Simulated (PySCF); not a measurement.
What settings do to a single point of [Dy(CO3)]+

The sound run of [Dy(CO3)]+ (singlet in the valence; each metal's 4f electrons, 9 of them, lie in its core potential, out of spins and levels) uses PySCF 2.14.0, RKS B3LYP, Dy lcecp-1-SVP with ECP55, O def2-SVP, C def2-SVP; non-relativistic Hamiltonian with scalar-relativistic core potentials where named; density fitting; no spin-orbit coupling, grid (50, 194), threshold 1e-8 Eh and 55 cycles, at the relaxed geometry:

```xyz
5

Dy    0.0000    0.0000   -0.4114
O     1.1063    0.0000    1.2756
O    -1.1063    0.0000    1.2756
C     0.0000    0.0000    2.1202
O     0.0000    0.0000    3.2955
```

There Dy1 has a Mulliken charge of 1.44 e and the dipole about the centre of mass is 10.31 D. Each run below changes one thing and starts from free metal ions and neutral atoms unless it says otherwise; with 55 cycles, smearing, a level shift and second-order steps follow where DIIS fails, and their cycles count. Energy shifts count from the sound run. On f atoms grids over 110 angular points are at least (60, 302).

```tsv
change	outcome	cycles	energy shift (eV)	largest force component (eV/Å)	charge on Dy1 (e)	dipole about the centre of mass (D)
threshold 0.0001	converged	8	0.0000	0.01	1.44	10.32
```

Question: One further run converged with energy shift (eV) 1.07, largest force component (eV/Å) 10.19, charge on Dy1 (e) 1.32, dipole about the centre of mass (D) 9.30. Which change was it?
A. start from a density of up to 30 smeared cycles (not counted)
B. all coordinates × 0.94
C. spin (2S) set to 12, limit 76 cycles

Answer: B.

Question: And the other changes listed?

Answer: 
| change | outcome | cycles | energy shift (eV) | largest force component (eV/Å) | charge on Dy1 (e) | dipole about the centre of mass (D) |
| --- | --- | --- | --- | --- | --- | --- |
| spin (2S) set to 12, limit 76 cycles | converged | 15 | 53.31 | 29.66 | -0.43 | 8.79 |
| start from a density of up to 30 smeared cycles (not counted) | converged | 8 | 0.0000 | 0.01 | 1.44 | 10.31 |

Unsound on purpose, so not properties of the compound: spin (2S) set to 12, limit 76 cycles.

Forces carry noise of the integration grid, about 0.01 to 0.03 eV/Å.

An lcecp potential fixes the number of 4f electrons, so in runs with it no electron can move into or out of that shell.

Timing: 6 timed runs behind this (inputs of 5 atoms) took 2.7 to 21 s of wall time each (median 3.9 s), on 2 threads of Arm Neoverse V1. The hosts were shared, so the times are rough.
